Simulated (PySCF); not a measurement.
Here is a job for PySCF.
```python
from pyscf import gto, scf, dft

mol = gto.M(
    atom='''
C     2.604207   -0.060805    0.219421
C     1.237371    0.306499    0.338318
O     0.885863    1.300692    0.990787
C     0.296236   -0.557881   -0.377210
C    -1.043173   -0.386951   -0.373483
C    -1.754079    0.712760    0.329687
O    -1.874517   -1.226436   -1.021841
H     3.352421    0.541361    0.703542
H     2.924672   -0.885447   -0.390659
H     0.721473   -1.389357   -0.924747
H    -1.407705    0.781671    1.358852
H    -2.825475    0.537380    0.290195
H    -1.515844    1.666477   -0.138083
H    -1.383688   -1.927867   -1.471065
''',
    basis='sto-3g',
    charge=0,
    spin=1,
    verbose=4,
)

mf = dft.UKS(mol)
mf.xc = 'pbe'
mf.kernel()
```

What does this run give for the HOMO energy, nuclear repulsion energy, number of basis functions, dipole moment, Mulliken (on the basis functions themselves) charges in atom order?


HOMO energy: -1.36 eV
nuclear repulsion energy: 286.1879 Eh
number of basis functions: 42
dipole moment: 2.57 D
Mulliken (on the basis functions themselves) charges in atom order: C1 -0.15, C2 0.09, O3 -0.19, C4 -0.16, C5 0.10, C6 -0.26, O7 -0.22, H8 0.09, H9 0.08, H10 0.06, H11 0.11, H12 0.10, H13 0.11, H14 0.24

These values belong to the state on which the SCF converged, which isn't shown to be the lowest.
